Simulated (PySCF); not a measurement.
C3H6BN3, SMILES NB(/N=C/C#C)N.

Coordinates come from a B3LYP-D3(BJ)/def2-SVP optimisation. The structure was generated by enumeration; whether it is a known compound was not checked. One conformer was computed; it need not be the lowest.

Two levels are set side by side: PBE/def2-TZVP (PySCF) and B3LYP/def2-TZVP (PySCF). Same geometry, gas phase. Differences are taken from unrounded values.

```json
[
 {"quantity": "orbital gap (eV)", "B3LYP": "5.17", "PBE": "3.21", "PBE minus B3LYP": "-1.96"},
 {"quantity": "highest occupied level (eV)", "B3LYP": "-6.73", "PBE": "-5.53", "PBE minus B3LYP": "1.20"},
 {"quantity": "lowest empty level (eV)", "B3LYP": "-1.56", "PBE": "-2.31", "PBE minus B3LYP": "-0.76"},
 {"quantity": "dipole moment (D)", "B3LYP": "1.56", "PBE": "1.55", "PBE minus B3LYP": "-0.01"},
 {"quantity": "mean polarisability (bohr³)", "B3LYP": "74.3", "PBE": "77.1", "PBE minus B3LYP": "2.8"}
]
```

PBE's occupied levels lie high since its potential decays too fast outside the molecule; exact exchange lowers them and widens the gap. Loosely held outer electrons make PBE densities more polarisable. Differences between two approximate levels are no errors against the true value.

Rough cost on one machine, each run with all the roots and properties that it gave: B3LYP against PBE within a factor of 2.
